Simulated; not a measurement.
A single point on C$_{2}$H$_{6}$ClInN (`[CH2][N](C)[InH][Cl]`) radical.

```yaml
crystal:
  periodic: [false, false, false]
  atoms:
    - {symbol: C, position_ang: [0.075315, 1.328653, 0.424895]}
    - {symbol: N, position_ang: [-0.077482, 0.099283, 0.187765]}
    - {symbol: C, position_ang: [-1.398520, -0.485058, 0.195847]}
    - {symbol: In, position_ang: [1.781224, -1.329532, -0.251925]}
    - {symbol: Cl, position_ang: [3.289621, 0.548472, -0.364050]}
    - {symbol: H, position_ang: [-0.776026, 1.978762, 0.644305]}
    - {symbol: H, position_ang: [1.080770, 1.744785, 0.403781]}
    - {symbol: H, position_ang: [-1.435157, -1.278180, 0.946189]}
    - {symbol: H, position_ang: [-2.177372, 0.253125, 0.409644]}
    - {symbol: H, position_ang: [-1.587818, -0.945259, -0.776438]}
    - {symbol: H, position_ang: [1.225444, -1.915062, -1.820014]}
basis:
  gaussian: {orbitals: def2-TZVPP}
magnetization: {spin_polarized: true, initial_magnetization: 1}
hamiltonian: {xc: pbe}
correlation: {method: rpa}
```

```sh
$ dft run in.yaml --threads 2 --pin off --events-out ev --progress --plain --max-ram 22528MiB --backend cpu
```

Shortened log:

```
Functional definition: PBE
1760 factors; integrals over basis functions are off by at most 1.0e-3 eV
mean field evaluation 1: about -21328.7822 eV, gradient 6.1e1 eV
mean field evaluation 2: about -21328.7754 eV, gradient 6.1e1 eV
mean field evaluation 4: about -21342.8524 eV, gradient 3.4e1 eV
mean field evaluation 8: about -21350.5375 eV, gradient 3.3e0 eV
mean field evaluation 16: about -21350.5996 eV, gradient 8.8e-3 eV
mean field -21350.59964843 eV, -784.6200651236 hartree, gradient 3.5e-6 eV, S^2 0.752595; 1 other end points of the search recorded, 0 dependent functions left out
12 core orbitals not correlated: weight in the atoms' cores, before any rotation towards them, 1.000 or more for the frozen orbitals, at most 0.000 for the correlated occupied ones
reference -21290.33758002 eV, -782.4054749566 hartree; 20, 19 occupied and 237, 238 virtual orbitals, 1760 factors
Total energy: -21334.20465599 eV, -784.0175602644 hartree
```

It took 22 s on 2 threads of an AMD EPYC 7R13 on a shared host, with 1 GiB of host memory at the peak.
